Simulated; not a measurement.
The gradient vanishes at this geometry of C2Ge2 (point group D2h).

```xyz
4

Ge     1.2140    -0.0070     0.0000
C      0.0089     1.5542     0.0000
Ge    -1.2140     0.0070     0.0000
C     -0.0089    -1.5542     0.0000
```
Charge 0, spin multiplicity 1.

Minimum or saddle, according to PBE0-D3(BJ)/def2-TZVP, restricted?

First-order saddle, 128i cm⁻¹. Vibrational wavenumbers (cm⁻¹): 128i, 335, 400, 489, 576, 704. The lowest imaginary mode moves mainly C2, C4. Stepping along it and relaxing lowers the energy by 0.029 eV: the network is kept, and the end is three-dimensional, 5 bonds (2 C with 2 neighbours, 2 Ge with 3 neighbours) (that point against this one: another conformation, C–Ge–Ge–C torsions 157° against 180°), and the point group is then C2v (minimum). The finite-difference Hessian keeps the D3 coordination weights fixed. Another start of this set ends 4.17 eV lower than the final point ([C]1=[Ge]2[Ge]=[C]12; Cs). The multiplicity was held at 1; other spin states were not compared, and one may lie lower.
